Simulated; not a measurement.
Reading a saddle point

A first-order saddle point of CH4OSSi, closed shell, PBE0-D4/def2-TZVP, with one imaginary mode of 1332i cm⁻¹:

H1  (-1.053, 0.693, -1.352)
Si2  (0.233, -0.659, -1.118)
C3  (-0.390, 0.539, 0.303)
S4  (-0.132, 0.837, 1.965)
O5  (-1.231, 1.271, -0.296)
H6  (0.057, -2.040, -0.544)
H7  (1.731, -0.509, -1.087)
H8  (0.784, -0.132, 2.128)
(Å)

Program: an electronic-structure code. Basis: def2-TZVPP and def2-QZVPP. Cores are frozen in the correlated methods. Extrapolation: Hartree–Fock as exp(−7.88 √X), correlation as X^−2.97.

Question: Which contacts change along the imaginary mode, and what lies on either side? (A judgement: the text doesn't fix the answer.)

Answer: By the calculation: The step is CH₄OSSi ([O][C]([SiH3])[SH]) → CH₄OSSi ([OH][C]([SiH2])[SH]). Shortening one way: H1–O5; lengthening the same way: H1–Si2.
```tsv
pair	one side (Å)	saddle (Å)	other side (Å)
H1–O5	3.08	1.22	0.97
H1–Si2	1.48	1.88	2.75
```

Question: Which side is lower, and how far does the saddle lie above each? (Judge from chemistry; the value comes from the calculation.)

Answer: Computed: The side with H1–Si2 short is lower by 1.511 eV; the saddle lies 2.533 eV above it and 1.022 eV above the other (CCSD(T) at an estimated basis limit (MP2 extrapolated from triple and quadruple zeta, plus CCSD(T) − MP2 in triple zeta); electronic energies).

The T1 diagnostic stays at or below 0.023. The restricted Hartree–Fock reference is unstable towards an unrestricted one at one or more of these structures. The start structure is not quite a true minimum (one mode of 56i cm⁻¹).

Labels in which every atom is bracketed show which atoms are joined, not bond orders.

For scale, one of the runs: CCSD(T)/def2-TZVPP, 202 basis functions, launched by `dft run in.yaml --threads 4 --pin off --events-out ev --progress --plain --max-ram 9574MiB`. The run took 12 s on 4 CPU threads of an Intel Xeon 6975P-C (shared host), with 2.6 GiB of host memory at its peak.
